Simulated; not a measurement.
The numbers below are computed, except where a source is named.
All-electron atom: Ts in [Rn] 5f14 6d10 7s2 7p5 (a chosen configuration; the ground configuration is not known).

Level of theory: Dirac Kohn-Sham, PBE, spin-unpolarised, spherical densities, finite nucleus; open shells fill j = l - 1/2 first; Fermi nuclear charge, rms radius 6.13 fm (estimated from 0.836 A^(1/3) + 0.57 fm) (a radial shooting solver on a logarithmic mesh with Libxc functionals).

Energy parts (eV):
part                       energy
total                 -1456536.65
kinetic                2198593.48
electron-nucleus      -4143540.43
Hartree                 509393.10
exchange-correlation    -20982.79

Orbitals (lengths in bohr, moments of r in powers of bohr):
1s1/2: occ. 2; eigenvalue (eV) -216200.0; <r^4> 4.665e-08; <r^2> 0.0001198
2s1/2: occ. 2; eigenvalue (eV) -44939.77; <r^4> 5.387e-06; <r^2> 0.001683
2p1/2: occ. 2; eigenvalue (eV) -44031.83; <r^4> 2.684e-06; <r^2> 0.001050
2p3/2: occ. 4; eigenvalue (eV) -30005.45; <r^4> 9.592e-06; <r^2> 0.002197
3s1/2: occ. 2; eigenvalue (eV) -12176.64; <r^4> 0.0001971; <r^2> 0.01127
3p1/2: occ. 2; eigenvalue (eV) -11683.10; <r^4> 0.0001551; <r^2> 0.009707
3p3/2: occ. 4; eigenvalue (eV) -8264.831; <r^4> 0.0003868; <r^2> 0.01569
3d3/2: occ. 4; eigenvalue (eV) -7443.852; <r^4> 0.0002301; <r^2> 0.01142
3d5/2: occ. 6; eigenvalue (eV) -6896.107; <r^4> 0.0002867; <r^2> 0.01291
4s1/2: occ. 2; eigenvalue (eV) -3565.548; <r^4> 0.003684; <r^2> 0.05069
4p1/2: occ. 2; eigenvalue (eV) -3312.175; <r^4> 0.003475; <r^2> 0.04864
4p3/2: occ. 4; eigenvalue (eV) -2323.648; <r^4> 0.007554; <r^2> 0.07235
4d3/2: occ. 4; eigenvalue (eV) -1920.007; <r^4> 0.007029; <r^2> 0.06809
4d5/2: occ. 6; eigenvalue (eV) -1768.962; <r^4> 0.008393; <r^2> 0.07464
4f5/2: occ. 6; eigenvalue (eV) -1241.278; <r^4> 0.006616; <r^2> 0.06289
4f7/2: occ. 8; eigenvalue (eV) -1196.194; <r^4> 0.007181; <r^2> 0.06572
5s1/2: occ. 2; eigenvalue (eV) -974.0002; <r^4> 0.05160; <r^2> 0.1930
5p1/2: occ. 2; eigenvalue (eV) -856.2495; <r^4> 0.05491; <r^2> 0.1977
5p3/2: occ. 4; eigenvalue (eV) -563.9859; <r^4> 0.1167; <r^2> 0.2887
5d3/2: occ. 4; eigenvalue (eV) -390.0266; <r^4> 0.1475; <r^2> 0.3190
5d5/2: occ. 6; eigenvalue (eV) -350.1249; <r^4> 0.1768; <r^2> 0.3492
5f5/2: occ. 6; eigenvalue (eV) -141.8564; <r^4> 0.3147; <r^2> 0.4436
5f7/2: occ. 8; eigenvalue (eV) -132.7117; <r^4> 0.3455; <r^2> 0.4645
6s1/2: occ. 2; eigenvalue (eV) -202.3460; <r^4> 0.7946; <r^2> 0.7576
6p1/2: occ. 2; eigenvalue (eV) -156.6741; <r^4> 0.9936; <r^2> 0.8402
6p3/2: occ. 4; eigenvalue (eV) -88.3631; <r^4> 2.427; <r^2> 1.306
6d3/2: occ. 4; eigenvalue (eV) -33.5003; <r^4> 5.875; <r^2> 1.947
6d5/2: occ. 6; eigenvalue (eV) -27.2744; <r^4> 7.758; <r^2> 2.221
7s1/2: occ. 2; eigenvalue (eV) -23.4993; <r^4> 23.63; <r^2> 4.001
7p1/2: occ. 2; eigenvalue (eV) -12.1340; <r^4> 49.06; <r^2> 5.578
7p3/2: occ. 3; eigenvalue (eV) -4.5514; <r^4> 232.0; <r^2> 11.69

The highest occupied level is 7p3/2 at -4.551 eV. The density falls to 0.001 e/bohr^3 at r = 4.88 bohr. The electron density at the nucleus is 5.551e+07 e/bohr^3. Summed over all electrons, <r^2> = 97.81 bohr^2, which gives a Langevin (diamagnetic) susceptibility term of -77.5 x 10^-6 cm^3/mol.

Timing: the run behind this took 0.28 s on one thread (processor not recorded).
